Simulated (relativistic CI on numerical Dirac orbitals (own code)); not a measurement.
**Line list: Forbidden lines, Pu VIII**

These numbers are calculated, not measured: Dirac-Coulomb-Breit CI, KLI orbitals optimised for each configuration, QED by a radiative potential, unscaled Slater integrals (own radial code, finite nucleus).

CI space (outside the closed core [Xe] 4f14 5d10): 5f3 6s2 6p4, 5f 6s2 6p6, 5f2 6s2 6p5, 5f3 6s 6p5, 5f 6s2 6p5 6d, 5f3 6p6, 5f2 6s2 6p4 7s, 5f 6s2 6p5 7s, 5f2 6s 6p6, 5f 6s2 6p4 6d 7s, 5f 6s2 6p5 7p, 5f 6s2 6p4 7s2, 5f 6s2 6p5 6f, 5f 6s2 6p4 7s 7p, 5f 6s2 6p5 5g. The list is cut by size and lacks configurations that can hold low levels.

```
λ vac (Å)                      Lower                      Upper  Type   A (s⁻¹)  log gf
   1284.1     5f 6s2 6p6 2F°_5/2 [1]   5f2 6s2 6p5 2D°_3/2 [20]    E2  6.23e+01   -7.21
   1321.1     5f 6s2 6p6 2F°_5/2 [1]   5f2 6s2 6p5 4F°_9/2 [18]    E2  8.94e+00   -7.63
   1337.4     5f 6s2 6p6 2F°_5/2 [1]   5f2 6s2 6p5 2G°_7/2 [17]    E2  4.42e+00   -8.02
   1384.4     5f 6s2 6p6 2F°_5/2 [1]   5f2 6s2 6p5 4G°_7/2 [15]    M1  3.07e+00   -8.15
   1384.4     5f 6s2 6p6 2F°_5/2 [1]   5f2 6s2 6p5 4G°_7/2 [15]    E2  5.80e+00   -7.87
   1399.1     5f 6s2 6p6 2F°_5/2 [1]   5f2 6s2 6p5 2F°_5/2 [14]    M1  5.22e-01   -9.04
   1399.1     5f 6s2 6p6 2F°_5/2 [1]   5f2 6s2 6p5 2F°_5/2 [14]    E2  2.01e+00   -8.45
   1458.0     5f 6s2 6p6 2F°_5/2 [1]   5f2 6s2 6p5 4D°_7/2 [12]    M1  6.93e-01   -8.75
   1458.0     5f 6s2 6p6 2F°_5/2 [1]   5f2 6s2 6p5 4D°_7/2 [12]    E2  8.77e+00   -7.65
   1523.4     5f 6s2 6p6 2F°_5/2 [1]    5f2 6s2 6p5 4F°_5/2 [8]    M1  7.11e-01   -8.83
   1537.9     5f 6s2 6p6 2F°_7/2 [2]   5f2 6s2 6p5 4F°_9/2 [18]    M1  1.13e+00   -8.40
   1566.0     5f 6s2 6p6 2F°_5/2 [1]    5f2 6s2 6p5 4D°_3/2 [7]    E2  1.28e+00   -8.73
   1726.6     5f 6s2 6p6 2F°_7/2 [2]   5f2 6s2 6p5 4D°_7/2 [12]    M1  1.09e+00   -8.41
   1792.6     5f 6s2 6p6 2F°_7/2 [2]   5f2 6s2 6p5 2H°_9/2 [10]    M1  3.58e-01   -8.76
   1792.6     5f 6s2 6p6 2F°_7/2 [2]   5f2 6s2 6p5 2H°_9/2 [10]    E2  6.22e-01   -8.52
   4238.5    5f2 6s2 6p5 4G°_5/2 [3]   5f2 6s2 6p5 2G°_7/2 [17]    M1  1.33e+00   -7.54
   4749.5    5f2 6s2 6p5 4G°_5/2 [3]   5f2 6s2 6p5 4G°_7/2 [15]    M1  1.52e+01   -6.39
   4926.6    5f2 6s2 6p5 4G°_5/2 [3]   5f2 6s2 6p5 2F°_5/2 [14]    M1  7.15e+00   -6.81
   5242.1    5f2 6s2 6p5 4G°_7/2 [4]   5f2 6s2 6p5 4F°_9/2 [18]    M1  3.30e+00   -6.87
   5508.1    5f2 6s2 6p5 4G°_7/2 [4]   5f2 6s2 6p5 2G°_7/2 [17]    M1  1.65e+00   -7.22
   5744.7    5f2 6s2 6p5 4G°_5/2 [3]   5f2 6s2 6p5 4D°_7/2 [12]    M1  7.92e+00   -6.50
   6403.4    5f2 6s2 6p5 4G°_7/2 [4]   5f2 6s2 6p5 4G°_7/2 [15]    M1  3.55e+00   -6.76
   6729.5    5f2 6s2 6p5 4G°_7/2 [4]   5f2 6s2 6p5 2F°_5/2 [14]    M1  9.93e-01   -7.39
   6818.7   5f2 6s2 6p5 2I°_11/2 [5]  5f2 6s2 6p5 4H°_11/2 [19]    M1  9.90e+00   -6.08
   6913.5    5f2 6s2 6p5 4G°_5/2 [3]    5f2 6s2 6p5 4F°_5/2 [8]    M1  5.40e+00   -6.63
   7438.0    5f2 6s2 6p5 4G°_9/2 [6]  5f2 6s2 6p5 4H°_11/2 [19]    M1  1.40e+01   -5.86
   7539.1   5f2 6s2 6p5 2I°_11/2 [5]   5f2 6s2 6p5 4F°_9/2 [18]    M1  1.74e+00   -6.83
   7887.8    5f2 6s2 6p5 4G°_5/2 [3]    5f2 6s2 6p5 4D°_3/2 [7]    M1  1.39e+00   -7.29
   8354.8    5f2 6s2 6p5 4G°_7/2 [4]   5f2 6s2 6p5 4D°_7/2 [12]    M1  1.01e+00   -7.07
   8476.9    5f2 6s2 6p5 4D°_1/2 [9]   5f2 6s2 6p5 2D°_3/2 [20]    M1  2.04e+01   -6.06
   9373.1     5f 6s2 6p6 2F°_5/2 [1]     5f 6s2 6p6 2F°_7/2 [2]    M1  1.40e+01   -5.83
   9398.0   5f2 6s2 6p5 2H°_9/2 [10]  5f2 6s2 6p5 4H°_11/2 [19]    M1  1.00e+01   -5.80
  10165.6    5f2 6s2 6p5 4G°_7/2 [4]   5f2 6s2 6p5 2H°_9/2 [10]    M1  1.97e+00   -6.51
  10823.5   5f2 6s2 6p5 2H°_9/2 [10]   5f2 6s2 6p5 4F°_9/2 [18]    M1  7.86e+00   -5.86
  10954.1    5f2 6s2 6p5 4F°_5/2 [8]   5f2 6s2 6p5 2G°_7/2 [17]    M1  3.52e+00   -6.29
  13122.8    5f2 6s2 6p5 4D°_3/2 [7]   5f2 6s2 6p5 2F°_5/2 [14]    M1  3.08e+00   -6.32
  14070.5   5f2 6s2 6p5 4D°_7/2 [12]   5f2 6s2 6p5 4F°_9/2 [18]    M1  1.85e+00   -6.26
  14218.4    5f2 6s2 6p5 4G°_7/2 [4]    5f2 6s2 6p5 4G°_9/2 [6]    M1  1.21e+01   -5.43
  14573.1    5f2 6s2 6p5 4G°_9/2 [6]  5f2 6s2 6p5 4G°_11/2 [13]    M1  7.59e+00   -5.54
  15173.3    5f2 6s2 6p5 4F°_5/2 [8]   5f2 6s2 6p5 4G°_7/2 [15]    M1  4.51e+00   -5.91
  16165.4   5f2 6s2 6p5 4D°_7/2 [12]   5f2 6s2 6p5 2G°_7/2 [17]    M1  2.74e+00   -6.07
  16317.1   5f2 6s2 6p5 2I°_11/2 [5]  5f2 6s2 6p5 4I°_13/2 [11]    M1  5.90e+00   -5.48
  18388.5    5f2 6s2 6p5 4G°_5/2 [3]    5f2 6s2 6p5 4G°_7/2 [4]    M1  4.93e+00   -5.70
  18811.7  5f2 6s2 6p5 4I°_13/2 [11]  5f2 6s2 6p5 4I°_15/2 [16]    M1  3.43e+00   -5.54
  24844.7   5f2 6s2 6p5 2I°_11/2 [5]   5f2 6s2 6p5 2H°_9/2 [10]    M1  5.25e-01   -6.31
```

Terms are leading LS components. Brackets give the number of a level in order of energy, since labels repeat. The list gives strong lines, with weight on those to low levels, among the lowest 200 of 2963 levels, so that lines to higher ones, which can be the strongest, are missing. Levels whose partners in the same complex of configurations lie outside the list can be far off, and so can their lines. Rates are taken at the computed energies, electric ones in the length gauge.

At this charge configurations can still be misplaced by up to about 7 % of their energy. Levels and lines within the n = 5 or 6 shells can be off by up to 10 % or somewhat more, and those that change n by about 2 %, since core polarisation is missing. Levels that differ in their count of f electrons can be misplaced by several ten thousand cm⁻¹, since the correlation energy of f electrons is missing or only estimated; rates across such gaps can be off by orders of magnitude. The computed lowest level isn't the tabulated ground level, which NIST ASD gives as 5f3 6p4 °.

Q: From the table, what is the radiative lifetime of 5f2 6s2 6p5 4F°_9/2?

A: The listed rates from this level add up to about 2.48e+01 s⁻¹, 98 % of its decay; with all channels τ = 3.95e-02 s.

LS names give the leading component of a level, which can be under half, so a name can repeat, a term be missing and a line seem to break the LS rules.

The run behind this took 3.1 s on one thread (processor not recorded).
